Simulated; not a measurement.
Results of a calculation; reference values are marked as such.
Q: These are the eigenvalues of the occupied orbitals of an atom or ion with whole-number occupations (eV). Code: a radial shooting solver on a logarithmic mesh with Libxc functionals. Model: Dirac Kohn-Sham, PBE, spin-unpolarised, spherical densities, finite nucleus; Fermi nuclear charge, rms radius of each element as measured or else 0.836 A^(1/3) + 0.57 fm.

1s1/2: -145763.6
2s1/2: -28239.60
2p1/2: -27366.48
2p3/2: -21208.20
3s1/2: -7331.276
3p1/2: -6921.019
3p3/2: -5467.822
3d3/2: -4822.089
3d5/2: -4545.074
4s1/2: -1962.448
4p1/2: -1769.992
4p3/2: -1373.753
4d3/2: -1070.131
4d5/2: -1000.190
4f5/2: -600.0832
4f7/2: -580.5390
5s1/2: -450.9188
5p1/2: -370.7035
5p3/2: -267.2770
5d3/2: -149.8993
5d5/2: -134.6642
6s1/2: -61.2775
6p1/2: -37.4159
6p3/2: -21.9246
5f5/2: -6.4207
5f7/2: -4.2843
7s1/2: -4.0938

Which element is it, and in what charge state? The configuration may be excited. Open shells, if any, fill j = l - 1/2 first.

A: Z = 101, mendelevium, charge 0: Md in [Rn] 5f13 7s2. The list shows which subshells hold electrons but not how many an open one holds; the 1s level, -5356.7 hartree, gives Z - s = 103.5 by -(Z - s)^2/2, which with screening and relativity narrows Z to a few neighbours, and the depths of the outer levels then fix element, charge and occupations together.

Run time: the calculation behind this took 0.28 s of wall time on one thread (processor not recorded).
